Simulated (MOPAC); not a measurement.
Input for MOPAC: PM7 on H6InN (SMILES N.[InH3]), a point of a bond scan (R = 3.047 Å).

```
PM7 1SCF PRECISE CHARGE=0 THREADS=1
H6InN

In    -0.31955275 1    -0.04954558 1     0.23611155 1
H      1.18449352 1    -1.36727796 1     2.53556041 1
H     -0.72353603 1     1.64023886 1     0.35273930 1
H     -1.21100691 1    -1.05393768 1    -0.87234772 1
N      1.61916781 1     0.25104651 1    -1.19637280 1
H      1.35600044 1     0.69551979 1    -2.06912962 1
H      2.04781425 1    -0.64205645 1    -1.41350722 1
H      2.31473594 1     0.83317866 1    -0.74269321 1
```

Program output:

```
*******************************************************************************
 **                                                                           **
 **                              MOPAC v23.2.5                                **
 **                                                                           **
 *******************************************************************************
 ** MOPAC's Digital Object Identifier: https://doi.org/10.5281/zenodo.6511958 **
 **                                                                           **
 ** Please cite the open-source release paper for use of this MOPAC version:  **
 ** J. E. Moussa and J. J. P. Stewart (2026)                                  **
 ** MOPAC: An open-source semiempirical molecular orbital program             **
 ** J. Open Source Softw., 11(119), 8025, https://doi.org/10.21105/joss.08025 **
 *******************************************************************************

                              PM7 CALCULATION RESULTS

 *******************************************************************************
 *  PM7        - The PM7 Hamiltonian to be used
 *
 *
 *
 *                 CHARGE ON SYSTEM = 0
 *
 *
 *
 *  PRECISE    - TIGHTER CRITERIA TO BE USED
 *  1SCF       - DO 1 SCF AND THEN STOP
 *  THREADS=1  - MULTI-THREADING NOT USED
 *  T=         - A TIME OF 172800.0 SECONDS REQUESTED
 *  DUMP=N     - RESTART FILE WRITTEN EVERY 7200.0 SECONDS REQUESTED
 *******************************************************************************
PM7 1SCF PRECISE CHARGE=0 THREADS=1
 H6InN

   ATOM   CHEMICAL          X               Y               Z
  NUMBER   SYMBOL      (ANGSTROMS)     (ANGSTROMS)     (ANGSTROMS)

     1      In         -0.31955275  *  -0.04954558  *   0.23611155  *
     2       H          1.18449352  *  -1.36727796  *   2.53556041  *
     3       H         -0.72353603  *   1.64023886  *   0.35273930  *
     4       H         -1.21100691  *  -1.05393768  *  -0.87234772  *
     5       N          1.61916781  *   0.25104651  *  -1.19637280  *
     6       H          1.35600044  *   0.69551979  *  -2.06912962  *
     7       H          2.04781425  *  -0.64205645  *  -1.41350722  *
     8       H          2.31473594  *   0.83317866  *  -0.74269321  *



          CARTESIAN COORDINATES

    NO.       ATOM           X           Y           Z

     1        In         -0.3196     -0.0495      0.2361
     2         H          1.1845     -1.3673      2.5356
     3         H         -0.7235      1.6402      0.3527
     4         H         -1.2110     -1.0539     -0.8723
     5         N          1.6192      0.2510     -1.1964
     6         H          1.3560      0.6955     -2.0691
     7         H          2.0478     -0.6421     -1.4135
     8         H          2.3147      0.8332     -0.7427

 General Reference for PM7:
 "Optimization of Parameters for Semiempirical Methods VI: More Modifications to the
 NDDO Approximations and Re-optimization of Parameters", J. J. P. Stewart, J. Mol. Mod., 1:32, 19 (2013)
 https://link.springer.com/article/10.1007/s00894-012-1667-x

           Empirical Formula: H6 N In  =     8 atoms



      MOLECULAR POINT GROUP   :   Cs


      RHF CALCULATION, NO. OF DOUBLY OCCUPIED LEVELS = 7



 ALL CONVERGERS ARE NOW FORCED ON
 SHIFT=10, PULAY ON, CAMP-KING ON
 AND ITERATION COUNTER RESET



 -------------------------------------------------------------------------------
 PM7 1SCF PRECISE CHARGE=0 THREADS=1
 H6InN



     1SCF WAS SPECIFIED, SO BFGS WAS NOT USED
     SCF FIELD WAS ACHIEVED


                              PM7 CALCULATION
                                                       MOPAC v23.2.5 Linux




          FINAL HEAT OF FORMATION =        161.57421 KCAL/MOL =     676.02650 KJ/MOL


          COSMO AREA              =        108.83 SQUARE ANGSTROMS
          COSMO VOLUME            =         87.65 CUBIC ANGSTROMS

          IONIZATION POTENTIAL    =          5.626918 EV
          HOMO LUMO ENERGIES (EV) =         -5.627  1.214
          NO. OF FILLED LEVELS    =          7
          MOLECULAR WEIGHT        =        134.8741         POINT GROUP:  Cs

          MOLECULAR DIMENSIONS (Angstroms)

            Atom       Atom       Distance
            H     6    H     2     5.04854
            H     7    H     3     3.92581
            H     8    H     4     3.74381


          SCF CALCULATIONS        =          1





   ATOM   CHEMICAL          X               Y               Z
  NUMBER   SYMBOL      (ANGSTROMS)     (ANGSTROMS)     (ANGSTROMS)

     1      In         -0.31955275  *  -0.04954558  *   0.23611155  *
     2       H          1.18449352  *  -1.36727796  *   2.53556041  *
     3       H         -0.72353603  *   1.64023886  *   0.35273930  *
     4       H         -1.21100691  *  -1.05393768  *  -0.87234772  *
     5       N          1.61916781  *   0.25104651  *  -1.19637280  *
     6       H          1.35600044  *   0.69551979  *  -2.06912962  *
     7       H          2.04781425  *  -0.64205645  *  -1.41350722  *
     8       H          2.31473594  *   0.83317866  *  -0.74269321  *

                             CARTESIAN COORDINATES

   1   In       -0.319552750    -0.049545580     0.236111550
   2    H        1.184493520    -1.367277960     2.535560410
   3    H       -0.723536030     1.640238860     0.352739300
   4    H       -1.211006910    -1.053937680    -0.872347720
   5    N        1.619167810     0.251046510    -1.196372800
   6    H        1.356000440     0.695519790    -2.069129620
   7    H        2.047814250    -0.642056450    -1.413507220
   8    H        2.314735940     0.833178660    -0.742693210


           Empirical Formula: H6 N In  =     8 atoms



      MOLECULAR POINT GROUP   :   Cs


                  EIGENVALUES
 -37.39137 -17.75105 -17.74147 -13.23364 -10.79156 -10.20789  -5.62692   1.21395
   2.26899   3.81018   4.42506   5.13082   5.15375   5.48768


              NET ATOMIC CHARGES AND DIPOLE CONTRIBUTIONS

  ATOM NO.   TYPE          CHARGE      No. of ELECS.   s-Pop       p-Pop
    1         In           0.462927        2.5371     0.60151     1.93556
    2          H          -0.280918        1.2809     1.28092
    3          H          -0.169126        1.1691     1.16913
    4          H          -0.169126        1.1691     1.16913
    5          N          -0.619056        5.6191     1.58023     4.03883
    6          H           0.258630        0.7414     0.74137
    7          H           0.258334        0.7417     0.74167
    8          H           0.258335        0.7417     0.74167
 DIPOLE           X         Y         Z       TOTAL
 POINT-CHG.     1.546     1.613    -4.163     4.724
 HYBRID         1.505     0.027    -0.659     1.643
 SUM            3.051     1.640    -4.821     5.936


          ATOMIC ORBITAL ELECTRON POPULATIONS

     Atom    s        px        py        pz
    1 In   0.60151   0.42533   0.89495   0.61528
    2  H   1.28092
    3  H   1.16913
    4  H   1.16913
    5  N   1.58023   1.46737   1.21988   1.35158
    6  H   0.74137
    7  H   0.74167
    8  H   0.74167

 **********************
 *                    *
 * JOB ENDED NORMALLY *
 *                    *
 **********************




 == MOPAC DONE ==
```

The run finished.

Cost: roughly 0.06 core-seconds.
